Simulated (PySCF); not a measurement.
Calculation: ωB97X-D3(BJ)/def2-TZVP // B3LYP-D3(BJ)/def2-TZVP in PySCF.

```python
import json, numpy as np
from pyscf import gto, dft
from fastk import lowrank_exchange
atoms = """
F      1.485941     1.186951     0.433175
C      0.983820     0.036808    -0.072220
F      1.578607    -0.978148     0.596032
F      1.400175    -0.042000    -1.357091
Ge    -1.027057    -0.038356     0.075427
H     -1.369679     0.022628     1.566600
H     -1.473821    -1.359269    -0.557276
H     -1.577989     1.171386    -0.684647
"""
def scf(charge, spin, dm0=None):
    mol = gto.M(atom=atoms, basis='def2-tzvp', ecp={}, charge=charge, spin=spin, verbose=4, max_memory=3780)
    mf = dft.KS(mol, xc='wb97x-d3bj').density_fit(auxbasis="def2-universal-jkfit")
    mf.grids.level = 3
    mf.conv_tol = 1e-8
    mf.max_cycle = 60
    mf.kernel(dm0)
    if not mf.converged:
        mf = mf.newton().run(mf.mo_coeff, mf.mo_occ).undo_soscf()
    return mf
mf = scf(0, 0)
lowrank_exchange(mf)  # same exchange matrices as the stock routine, built faster for response steps
e, occ = np.ravel(mf.mo_energy), np.ravel(mf.mo_occ)
ev = 27.211386245988
occupied, empty = np.sort(e[occ > 0]) * ev, np.sort(e[occ == 0]) * ev
print("highest occupied levels (eV):", np.round(occupied[-6:], 3))
print("lowest empty levels (eV):", np.round(empty[:6], 3))
res = dict(converged=bool(mf.converged), energy=mf.e_tot, dispersion=float(mf.get_dispersion()) if mf.do_disp() else 0.0, nlc=bool(mf.do_nlc()), nao=mf.mol.nao, cycles=mf.cycles,
           occupied=occupied[-8:].tolist(), empty=empty[:8].tolist(), dipole=mf.dip_moment().tolist(), s2=float(mf.spin_square()[0]),
           mulliken=mf.mulliken_pop(verbose=3)[1].tolist(), meta_lowdin=mf.mulliken_meta(verbose=3)[1].tolist())
mf.grids = dft.gen_grid.Grids(mf.mol).set(level=1).build()  # coarser grid for the response steps
for singlet, n in ((True, 6), (False, 3)):
    td = mf.TDA(); td.singlet = singlet; td.nstates = n; td.conv_tol = 1e-4; td.kernel(); td.analyze(verbose=3)
    res["singlets" if singlet else "triplets"] = dict(e=(td.e * ev).tolist(), converged=np.ravel(td.converged).tolist(), f=td.oscillator_strength().tolist() if singlet else None)
dm = mf.make_rdm1()
res["vertical"] = []
for charge, spin in [(1, 1)]:
    ion = scf(charge, spin, np.array([dm / 2, dm / 2]) if dm.ndim == 2 else dm.sum(0))
    res["vertical"].append(dict(charge=charge, spin=spin, energy=ion.e_tot, converged=bool(ion.converged), s2=float(ion.spin_square()[0]), homo=float(np.ravel(ion.mo_energy)[np.ravel(ion.mo_occ) > 0].max() * ev)))
json.dump(res, open("result.json", "w"))
```

Output (fastk is a local helper that only speeds up exchange builds; the second block of atomic charges is the meta-Löwdin one):

```
nuclear repulsion = 384.50775922008
number of shells = 72
number of NR pGTOs = 308
number of NR cGTOs = 190
basis = def2-tzvp
ecp = {}

******** <class 'pyscf.df.df_jk.DFRKS'> ********
method = DFRKS
initial guess = minao
damping factor = 0
level_shift factor = 0
DIIS = <class 'pyscf.scf.diis.CDIIS'>
diis_start_cycle = 1
diis_space = 8
diis_damp = 0
SCF conv_tol = 1e-08
SCF conv_tol_grad = None
SCF max_cycles = 60
direct_scf = False
XC library pyscf.dft.libxc version 7.1.2
    S. Lehtola, C. Steigemann, M. J. T. Oliveira, and M. A. L. Marques,  SoftwareX 7, 1–5 (2018)
XC functionals = wb97x-d3bj
    N. Mardirossian and M. Head-Gordon,  Phys. Chem. Chem. Phys. 16, 9904–9924 (2014)
radial grids:
    Treutler-Ahlrichs [JCP 102, 346 (1995); DOI:10.1063/1.469408] (M4) radial grids

becke partition: Becke, JCP 88, 2547 (1988); DOI:10.1063/1.454033
grids dens level: 3
symmetrized grids: False
small_rho_cutoff = 0
Initial guess from minao.
tot grids = 106968
******** <class 'pyscf.df.df.DF'> ********
auxbasis = def2-universal-jkfit
Create RSH-DF object <pyscf.df.df.DF object at 0x12a644a28390> for omega=0.3
******** <class 'pyscf.df.df.DF'> ********
auxbasis = auxmol.basis = def2-universal-jkfit
Calc dispersion correction with DFTD3.
Parameters: xc=wb97x, version=d3bj, atm=False
init E= -2416.34466808599
  HOMO = -0.322904649523444  LUMO = 0.0660728747178432  gap/eV = 10.58462
cycle= 1 E= -2416.38951576082  delta_E= -0.0448  |g|= 1.11  |ddm|= 2.17
  HOMO = -0.465560804386016  LUMO = 0.0190471478561126  gap/eV = 13.18685
cycle= 2 E= -2416.37223475514  delta_E= 0.0173  |g|= 1.27  |ddm|= 0.997
  HOMO = -0.442325263140731  LUMO = 0.0784685508549772  gap/eV = 14.17152
cycle= 3 E= -2416.57429406557  delta_E= -0.202  |g|= 0.0601  |ddm|= 0.465
  HOMO = -0.433121749496614  LUMO = 0.08597212546535  gap/eV = 14.12526
cycle= 4 E= -2416.57482244178  delta_E= -0.000528  |g|= 0.0344  |ddm|= 0.0485
  HOMO = -0.434493900337415  LUMO = 0.0872991436543351  gap/eV = 14.19871
cycle= 5 E= -2416.57497026392  delta_E= -0.000148  |g|= 0.0073  |ddm|= 0.0217
  HOMO = -0.435366606923657  LUMO = 0.0870604688029256  gap/eV = 14.21596
cycle= 6 E= -2416.5749808679  delta_E= -1.06e-05  |g|= 0.00184  |ddm|= 0.00757
  HOMO = -0.435162870692431  LUMO = 0.086956208992331  gap/eV = 14.20758
cycle= 7 E= -2416.57498188722  delta_E= -1.02e-06  |g|= 0.000569  |ddm|= 0.00239
  HOMO = -0.435231313018441  LUMO = 0.0869626310016299  gap/eV = 14.20962
cycle= 8 E= -2416.57498198462  delta_E= -9.74e-08  |g|= 8.08e-05  |ddm|= 0.000772
  HOMO = -0.435225055818444  LUMO = 0.0869601969208993  gap/eV = 14.20938
cycle= 9 E= -2416.57498198834  delta_E= -3.73e-09  |g|= 8.76e-06  |ddm|= 0.000208
  HOMO = -0.435225946837284  LUMO = 0.0869598782920195  gap/eV = 14.20940
Extra cycle  E= -2416.57498198838  delta_E= -3.73e-11  |g|= 4.01e-06  |ddm|= 2.28e-05
converged SCF energy = -2416.57498198838
highest occupied levels (eV): [-14.948 -14.948 -14.33  -12.871 -12.871 -11.843]
lowest empty levels (eV): [2.366 2.838 3.102 3.102 5.361 5.361]
Calc dispersion correction with DFTD3.
Parameters: xc=wb97x, version=d3bj, atm=False
Dipole moment(X, Y, Z, Debye): -2.33101, -0.08686,  0.17125
 ** Mulliken atomic charges  **
charge of    0F =     -0.16325
charge of    1C =      0.34464
charge of    2F =     -0.16327
charge of    3F =     -0.16326
charge of    4Ge =      0.05245
charge of    5H =      0.03089
charge of    6H =      0.03090
charge of    7H =      0.03090
 ** Mulliken atomic charges  **
charge of    0F =     -0.28098
charge of    1C =      0.60506
charge of    2F =     -0.28101
charge of    3F =     -0.28101
charge of    4Ge =      0.39481
charge of    5H =     -0.05229
charge of    6H =     -0.05228
charge of    7H =     -0.05229
tot grids = 35912

******** <class 'pyscf.tdscf.rks.TDA'> for <class 'pyscf.df.df_jk.DFRKS'> ********
nstates = 6 singlet
deg_eia_thresh = 1.000e-03
wfnsym = None
conv_tol = 0.0001
eigh lindep = 1e-12
eigh level_shift = 0
eigh max_cycle = 100

Excitation energies (eV)
[ 9.30031228  9.30042513  9.47830167  9.69812614  9.69826553 10.03502088]

** Singlet excitation energies and oscillator strengths **
Excited State   1:      9.30031 eV    133.31 nm  f=0.0001
Excited State   2:      9.30043 eV    133.31 nm  f=0.0001
Excited State   3:      9.47830 eV    130.81 nm  f=0.0658
Excited State   4:      9.69813 eV    127.84 nm  f=0.0183
Excited State   5:      9.69827 eV    127.84 nm  f=0.0183
Excited State   6:     10.03502 eV    123.55 nm  f=0.0001

******** <class 'pyscf.tdscf.rks.TDA'> for <class 'pyscf.df.df_jk.DFRKS'> ********
nstates = 3 triplet
deg_eia_thresh = 1.000e-03
wfnsym = None
conv_tol = 0.0001
eigh lindep = 1e-12
eigh level_shift = 0
eigh max_cycle = 100

Excitation energies (eV)
[8.03713117 8.61663283 8.61672413]

** Triplet excitation energies and oscillator strengths **
Excited State   1:      8.03713 eV    154.26 nm  f=0.0000
Excited State   2:      8.61663 eV    143.89 nm  f=0.0000
Excited State   3:      8.61672 eV    143.89 nm  f=0.0000

nuclear repulsion = 384.50775922008
number of shells = 72
number of NR pGTOs = 308
number of NR cGTOs = 190
basis = def2-tzvp
ecp = {}

******** <class 'pyscf.df.df_jk.DFUKS'> ********
method = DFUKS
initial guess = minao
damping factor = 0
level_shift factor = 0
DIIS = <class 'pyscf.scf.diis.CDIIS'>
diis_start_cycle = 1
diis_space = 8
diis_damp = 0
SCF conv_tol = 1e-08
SCF conv_tol_grad = None
SCF max_cycles = 60
direct_scf = False
number electrons alpha = 34  beta = 33
XC library pyscf.dft.libxc version 7.1.2
    S. Lehtola, C. Steigemann, M. J. T. Oliveira, and M. A. L. Marques,  SoftwareX 7, 1–5 (2018)
XC functionals = wb97x-d3bj
    N. Mardirossian and M. Head-Gordon,  Phys. Chem. Chem. Phys. 16, 9904–9924 (2014)
radial grids:
    Treutler-Ahlrichs [JCP 102, 346 (1995); DOI:10.1063/1.469408] (M4) radial grids

becke partition: Becke, JCP 88, 2547 (1988); DOI:10.1063/1.454033
grids dens level: 3
symmetrized grids: False
small_rho_cutoff = 0
tot grids = 106968
******** <class 'pyscf.df.df.DF'> ********
auxbasis = def2-universal-jkfit
Create RSH-DF object <pyscf.df.df.DF object at 0x12a618bd2e90> for omega=0.3
******** <class 'pyscf.df.df.DF'> ********
auxbasis = auxmol.basis = def2-universal-jkfit
Calc dispersion correction with DFTD3.
Parameters: xc=wb97x, version=d3bj, atm=False
init E= -2416.57498198838
  alpha nocc = 34  HOMO = -0.435225403392234  LUMO = 0.0869600747662517
  beta  nocc = 33  HOMO = -0.472999377569256  LUMO = -0.435225403392234

WARN: HOMO -0.435225403392234 >= LUMO -0.435225403392234

cycle= 1 E= -2416.09510424869  delta_E= 0.48  |g|= 0.269  |ddm|= 0.624
  alpha nocc = 34  HOMO = -0.714844749984847  LUMO = -0.160194884925678
  beta  nocc = 33  HOMO = -0.707598756276995  LUMO = -0.524313715902444
  HOMO = -0.707598756277  LUMO = -0.524313715902  gap/eV = 4.98744
cycle= 2 E= -2416.12576886618  delta_E= -0.0307  |g|= 0.181  |ddm|= 0.398
  alpha nocc = 34  HOMO = -0.699588810077532  LUMO = -0.119283446099628
  beta  nocc = 33  HOMO = -0.691688165797969  LUMO = -0.454246147476923
  HOMO = -0.691688165798  LUMO = -0.454246147477  gap/eV = 6.46113
cycle= 3 E= -2416.13709991045  delta_E= -0.0113  |g|= 0.0398  |ddm|= 0.104
  alpha nocc = 34  HOMO = -0.696621818216519  LUMO = -0.116311336357469
  beta  nocc = 33  HOMO = -0.688836956026677  LUMO = -0.445340947663013
  HOMO = -0.688836956027  LUMO = -0.445340947663  gap/eV = 6.62586
cycle= 4 E= -2416.13752372718  delta_E= -0.000424  |g|= 0.0182  |ddm|= 0.0289
  alpha nocc = 34  HOMO = -0.693724123580884  LUMO = -0.113084734899948
  beta  nocc = 33  HOMO = -0.686178519837563  LUMO = -0.440108282579473
  HOMO = -0.686178519838  LUMO = -0.440108282579  gap/eV = 6.69591
cycle= 5 E= -2416.13768921235  delta_E= -0.000165  |g|= 0.00502  |ddm|= 0.0189
  alpha nocc = 34  HOMO = -0.694199046094117  LUMO = -0.113608785600826
  beta  nocc = 33  HOMO = -0.68678025864786  LUMO = -0.439600669002687
  HOMO = -0.686780258648  LUMO = -0.439600669003  gap/eV = 6.72610
cycle= 6 E= -2416.13771256568  delta_E= -2.34e-05  |g|= 0.00219  |ddm|= 0.00759
  alpha nocc = 34  HOMO = -0.694348456364501  LUMO = -0.113689083141696
  beta  nocc = 33  HOMO = -0.686988829201508  LUMO = -0.439462878422582
  HOMO = -0.686988829202  LUMO = -0.439462878423  gap/eV = 6.73552
cycle= 7 E= -2416.13771561263  delta_E= -3.05e-06  |g|= 0.00082  |ddm|= 0.00221
  alpha nocc = 34  HOMO = -0.694322134342745  LUMO = -0.113686560627638
  beta  nocc = 33  HOMO = -0.686993361116962  LUMO = -0.439439551184066
  HOMO = -0.686993361117  LUMO = -0.439439551184  gap/eV = 6.73628
cycle= 8 E= -2416.13771603011  delta_E= -4.17e-07  |g|= 0.000171  |ddm|= 0.000926
  alpha nocc = 34  HOMO = -0.694332673623098  LUMO = -0.113694526935997
  beta  nocc = 33  HOMO = -0.687016334863277  LUMO = -0.439441898511653
  HOMO = -0.687016334863  LUMO = -0.439441898512  gap/eV = 6.73684
cycle= 9 E= -2416.13771606761  delta_E= -3.75e-08  |g|= 4.72e-05  |ddm|= 0.000298
  alpha nocc = 34  HOMO = -0.694332026965131  LUMO = -0.113696617350255
  beta  nocc = 33  HOMO = -0.687020253605809  LUMO = -0.439444707389789
  HOMO = -0.687020253606  LUMO = -0.43944470739  gap/eV = 6.73687
cycle= 10 E= -2416.13771607168  delta_E= -4.07e-09  |g|= 1.51e-05  |ddm|= 9.16e-05
  alpha nocc = 34  HOMO = -0.6943281784861  LUMO = -0.113693409869354
  beta  nocc = 33  HOMO = -0.687017756501161  LUMO = -0.439440981489604
  HOMO = -0.687017756501  LUMO = -0.43944098149  gap/eV = 6.73691
Extra cycle  E= -2416.13771607205  delta_E= -3.62e-10  |g|= 9.77e-06  |ddm|= 2.54e-05
converged SCF energy = -2416.13771607205  <S^2> = 0.75424673  2S+1 = 2.0042422
```

Cost: roughly 4 core-minutes.
